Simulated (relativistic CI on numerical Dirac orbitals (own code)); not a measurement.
**Electric-dipole transitions in Ra4+**

These numbers are calculated, not measured: Dirac-Coulomb-Breit CI, separate exchange-only KLI orbitals for each configuration, a model potential for QED, valence Slater integrals scaled by 0.85, P86 correlation energy added to each configuration (own radial code, finite nucleus).

Configuration list (outside the closed core [Xe] 4f14 5d10): 6s²6p⁴, 6s6p⁵, 6s²6p³6d, 6p⁶, 6s²6p³5f, 6s²6p³6f, 6s²6p³7s, 6s6p⁴6d, 6s²6p³7p, 6s²6p²5f6d, 6s6p⁴6f, 6s²6p³7d, 6s²6p³8s, 6s²6p²6d², 6s²6p6d³, 6s²6p5f6d², 6s²6p6d²6f, 6s²6p6d²7s, 6s6p²6d³. Double excitations out of closed p, d and f shells are left out; levels of such configurations are missing from the list, as are those of other unlisted configurations, and high levels can miss mixing partners. These lack a partner that the ground configuration has and come out too high: 6s²6p³7p, 6s6p⁴6f, 6s²6p³7d, 6s²6p³8s.

```csv
λ vac (Å),Lower,Upper,A (s⁻¹),log gf,S velocity/length
340.63,6s²6p⁴ ³P2 [1],6s²6p³7d ³D°3 [127],1.06e+10,0.11,0.61
415.93,6s²6p⁴ ³P2 [1],6s²6p³6d ¹P°1 [78],1.71e+10,0.12,0.90
422.94,6s²6p⁴ ³P2 [1],6s²6p³6d ³F°3 [73],6.10e+09,0.06,0.84
426.03,6s²6p⁴ ³P1 [3],6s²6p³6d ³D°1 [106],2.34e+10,0.28,0.89
427.94,6s²6p⁴ ³P1 [3],6s²6p³6d ³P°0 [105],6.64e+10,0.26,0.87
428.90,6s²6p⁴ ³P2 [1],6s²6p³7s ³S°1 [68],2.88e+10,0.38,0.82
430.99,6s²6p⁴ ³P1 [3],6s²6p³6d ³D°2 [100],1.46e+10,0.31,0.89
434.95,6s²6p⁴ ³P2 [1],6s²6p³6d ³D°2 [64],2.42e+10,0.54,0.83
438.62,6s²6p⁴ ¹D2 [4],6s²6p³6d ³D°1 [106],3.43e+10,0.47,0.83
439.80,6s²6p⁴ ³P2 [1],6s²6p³6d ¹D°2 [62],2.75e+10,0.60,0.88
440.08,6s²6p⁴ ¹S0 [2],6s²6p³6d ¹P°1 [78],3.60e+10,0.50,0.88
443.89,6s²6p⁴ ¹D2 [4],6s²6p³6d ³D°2 [100],1.66e+10,0.39,0.87
443.96,6s²6p⁴ ¹D2 [4],6s²6p³6d ¹F°3 [99],3.69e+10,0.88,0.89
450.78,6s²6p⁴ ³P2 [1],6s²6p³6d ³D°3 [54],3.67e+10,0.89,0.89
491.50,6s²6p⁴ ¹D2 [4],6s6p⁵ ¹P°1 [85],2.46e+10,0.43,0.78
508.47,6s²6p⁴ ³P1 [3],6s²6p³6d ³P°2 [82],1.10e+10,0.33,0.85
512.57,6s²6p⁴ ³P0 [5],6s²6p³6d ¹P°1 [138],5.44e+10,0.81,0.82
522.32,6s²6p⁴ ³P1 [3],6s²6p³7s ¹D°2 [80],2.22e+10,0.66,0.81
526.52,6s²6p⁴ ¹D2 [4],6s²6p³6d ³P°2 [82],3.31e+10,0.84,0.78
528.30,6s²6p⁴ ³P1 [3],6s²6p³6d ³D°1 [75],1.87e+10,0.37,0.82
532.36,6s²6p⁴ ³P2 [1],6s²6p³7s ³S°1 [24],1.07e+10,0.13,0.69
544.09,6s²6p⁴ ³P2 [1],6s6p⁵ ³P°2 [23],7.68e+09,0.23,0.76
547.79,6s²6p⁴ ¹D2 [4],6s²6p³7s ³D°3 [76],1.04e+10,0.52,0.81
554.90,6s²6p⁴ ¹D2 [4],6s²6p³6d ³F°3 [73],9.38e+09,0.48,0.92
556.19,6s²6p³6d ⁵D°3 [8],6s6p⁴6d ⁵F4 [171],1.53e+10,0.80,0.69
570.27,6s²6p⁴ ³P2 [1],6s²6p³6d ³D°3 [19],1.26e+10,0.63,0.87
584.99,6s²6p³6d ³F°2 [6],6s6p⁴6d ⁵D3 [152],5.41e+09,0.29,0.72
624.47,6s²6p³5f ⁵F5 [15],6s²6p²5f6d ³H°6 [156],7.10e+09,0.73,0.84
739.46,6s²6p³6d ⁵D°4 [31],6s²6p³6f ⁵F5 [188],5.94e+09,0.73,0.76
750.40,6s²6p³6d ⁵D°4 [12],6s²6p³6f ³G5 [122],5.88e+09,0.74,0.79
```

Terms are leading LS components. Brackets give the number of a level in order of energy, since labels repeat. The list gives strong lines, with weight on those to low levels, among the lowest 200 of 2385 levels, so that lines to higher ones, which can be the strongest, are missing. Levels whose partners in the same complex of configurations lie outside the list can be far off, and so can their lines. Rates are taken at the computed energies, electric ones in the length gauge. A velocity-to-length ratio far from 1 marks an uncertain rate.

At this charge configurations can still be misplaced by up to about 7 % of their energy. Levels and lines within the n = 5 or 6 shells can be off by up to 10 % or somewhat more, and those that change n by about 2 %, since core polarisation is missing. Levels that differ in their count of f electrons can be misplaced by several ten thousand cm⁻¹, since the correlation energy of f electrons is missing or only estimated; rates across such gaps can be off by orders of magnitude.

LS names give the leading component of a level, which can be under half, so a name can repeat, a term be missing and a line seem to break the LS rules.

Cost: the calculation behind this took 4.9 s of wall time on one thread of Arm Neoverse N1. The host was shared, so the time is rough.
